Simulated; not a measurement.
Reactions of `NC[NH][AlH2]`.

Calculated with an electronic-structure code (gas phase, PBE0-D4/def2-TZVP geometries, no zero-point term in ΔE). CCSD(T)/CBS is the MP2 limit (def2-TZVPP, def2-QZVPP) plus CCSD(T) − MP2 in def2-TZVPP, frozen cores. This one scheme is used for every species. DFT in def2-TZVPP. B3LYP here is the variant with VWN-RPA as its local correlation; programs differ in this. def2 core potentials past Kr. For Te outer-core shells are correlated without core-valence functions, which leaves a few kJ/mol of doubt a bond. Each species was taken in one conformer, which may not be the lowest. Close contacts that the SMILES don't draw, and that count in the energies: Al···Te 2.86 Å in `O=C[Te][SiH2][AlH2]`; Al···F 2.00 Å in `FC[S][AlH2]`.

```
                                                        reaction  r2SCAN-D4 (kJ/mol)  MP2/CBS(def2) (kJ/mol)  ωB97M-V (kJ/mol)  B3LYP-D4 (kJ/mol)
      `NC[NH][AlH2]` + `C#C[SiH2]N` → `N[SiH2][AlH2]` + `C#CNCN`                 187                     213               197                187
                    `NC[NH][AlH2]` + `BS` → `B[S][AlH2]` + `NCN`                  -2                      -6                -2                  2
                       `NC[NH][AlH2]` + H₂ → `C[NH][AlH2]` + NH₃                 -73                     -74               -74                -74
          `NC[NH][AlH2]` + `O[SiH3]` → `[AlH2][O][SiH3]` + `NCN`                 -63                     -64               -64                -65
`NC[NH][AlH2]` + `O=C[Te][SiH3]` → `O=C[Te][SiH2][AlH2]` + `NCN`                  63                      73                72                 76
                `NC[NH][AlH2]` + `CCS` → `CCSCN` + `[NH2][AlH2]`                 -24                     -31               -24                -22
     `NC[NH][AlH2]` + `C[SiH2]BN` → `C[SiH2]B[NH][AlH2]` + `NCN`                  31                      29                29                 30
                  `NC[NH][AlH2]` + `FCS` → `FC[S][AlH2]` + `NCN`                 -23                     -25               -24                -13
               `NC[NH][AlH2]` + H₂Te → `NC[TeH]` + `[NH2][AlH2]`                 -17                     -30               -15                -18
```

Question: Give the CCSD(T)/CBS values in the same order. (Estimate.)

Answer: The calculation gave: 202, -5, -75, -64, 67, -25, 28, -24, -23 kJ/mol.

Largest T1 diagnostic: 0.016, for `O=C[Te][SiH3]`.

Wall times of runs on species here (2 to 14 atoms): PBE0-D4/def2-TZVPP single point (23 runs), 0.05 to 4.4 s each on 2 to 4 threads; r2SCAN-D4/def2-TZVPP single point (23 runs), 0.2 to 7.5 s each on 2 to 4 threads; wB97M-V/def2-TZVPP single point (23 runs), 0.15 to 17 s each on 2 to 4 threads; CCSD(T)/def2-QZVPP single point (5 runs), 0.15 to 77 s each on 2 threads; MP2/def2-QZVPP single point (18 runs), 4.2 to 37 s each on 2 to 4 threads; PBE0-D4/def2-TZVP vibrational analysis (19 runs), 0.15 s to 3.6 min each on 2 to 4 threads. They ran on various AMD EPYC, Arm Neoverse and Intel Xeon processors (where recorded). Some hosts were shared, and the program was a development build.
